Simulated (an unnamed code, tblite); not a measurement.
Cost and result up the ladder for Cu(AsH3)(OMe) (CH₆AsCuO) (10 atoms). Charge 0, multiplicity 1. Geometry: r2SCAN-D4/def2-SVP.

```xyz
10

Cu   -0.0898   -0.3577   -0.3554
As    1.6828   -1.2760   -1.3158
H     2.7495   -0.3916   -1.9247
H     1.5372   -2.2163   -2.4937
H     2.6247   -2.1465   -0.5108
O    -1.5594    0.3225    0.3552
C    -1.6920    1.2897    1.3321
H    -1.2426    1.0086    2.3138
H    -2.7664    1.4924    1.5382
H    -1.2441    2.2749    1.0611
```

The unnamed code on 4 threads of Arm Neoverse N1 on a shared host; xTB runs through tblite. Times are rough, summed over both states, and most runs start from the orbitals of an earlier one. No level here is sound enough to serve as a yardstick. The other state is a triplet.

The xTB rows come from tblite.

xTB has no spin-polarisation term.

| level | functions | wall time | vertical triplet (eV) |
| --- | --- | --- | --- |
| GFN1-xTB | 38 | – | 3.99 |
| GFN2-xTB | 32 | – | 4.56 |
| PBE-D4/def2-TZVP | 191 | 24 s | 3.82 |
| r2SCAN-D4/def2-TZVP (with forces) | 191 | 53 s | 3.85 |
